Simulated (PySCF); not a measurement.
CH₇F₂NSi₂, SMILES CN([SiH2]F)[SiH2]F. Heavy atoms are numbered as in [SiH2:1]([F:2])[N:3]([CH3:4])[SiH2:5][F:6]. Hydrogens are named by the atom that carries them.

Geometry optimised at r2SCAN-D4/def2-SVP. This is a generated structure with no PubChem entry under its InChIKey; it may be hypothetical. Other conformers were not sampled.

All values below come from PySCF with PBE/def2-TZVP.

Atomic charges (e), one atom of each kind:

```
atom        meta-Löwdin    IAO  Mulliken  Löwdin
----------  -----------  -----  --------  ------
Si1 (SiH2)         0.95   1.11      0.41    0.09
F2                -0.49      …     -0.29    0.00
N3                -0.62  -0.75     -0.16   -0.08
C4 (CH3)          -0.25      …     -0.34   -0.33
H on Si1          -0.10      …     -0.04   -0.03
H on C4            0.12   0.15      0.14    0.12
```

Task: Some entries are withheld; supply them. (Estimate from the structure and the level; the computed values follow.)

Result: 
- F2, IAO: -0.53
- C4 (CH3), IAO: -0.32
- H on Si1, IAO: -0.14

Task: Give the Mayer and Wiberg (Löwdin basis) orders of the bonds. (The exact figures need the calculation; the answer reports its results.)

Result: 
```tsv
bond	Mayer	Wiberg
Si1–F2	1.14	1.73
Si1–N3	1.17	1.35
N3–C4	0.95	1.30
N3–Si5	1.15	1.33
Si5–F6	1.14	1.72
```
